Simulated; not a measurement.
Species: the chromium ion Cr2+. Configuration: [Ar] 3d4.

Method: scalar-relativistic Kohn-Sham, PBE, spin-polarised, spherical densities, point nucleus; open shells are filled with parallel spins first; computed with a radial shooting solver on a logarithmic mesh with Libxc functionals.

Energy parts (Ry):
total: -2099.64422
kinetic: 2121.01268
electron-nucleus: -4977.37020
Hartree: 853.22770
exchange-correlation: -96.51439

Orbitals (lengths in bohr, moments of r in powers of bohr):
| orbital | occ. | eigenvalue (Ry) | <r> |
|---|---|---|---|
| 1s up | 1 | -433.7592 | 0.06355 |
| 1s down | 1 | -433.7609 | 0.06355 |
| 2s up | 1 | -50.61494 | 0.2933 |
| 2s down | 1 | -50.50228 | 0.2929 |
| 2p up | 3 | -42.77687 | 0.2601 |
| 2p down | 3 | -42.69104 | 0.2596 |
| 3s up | 1 | -7.09504 | 0.8974 |
| 3s down | 1 | -6.79053 | 0.8993 |
| 3p up | 3 | -4.98590 | 0.9552 |
| 3p down | 3 | -4.68584 | 0.9596 |
| 3d up | 4 | -1.77551 | 1.211 |
| 3d down | 0 | -1.49695 | 1.259 |

The highest occupied level is 3d up at -24.157 eV. Spin moment in Bohr magnetons: 4. The density falls to 0.001 e/bohr^3 at r = 3.10 bohr. For comparison, the ionisation energy in NIST's Atomic Spectra Database is 30.96 eV (measured). In exact Kohn-Sham theory the highest level is minus the ionisation energy, but local and semilocal functionals leave it too shallow, through self-interaction and a potential that decays too fast; potentials with the right tail come closer.

Time and hardware: the calculation behind this took 0.19 s (wall time) on one thread (processor not recorded).
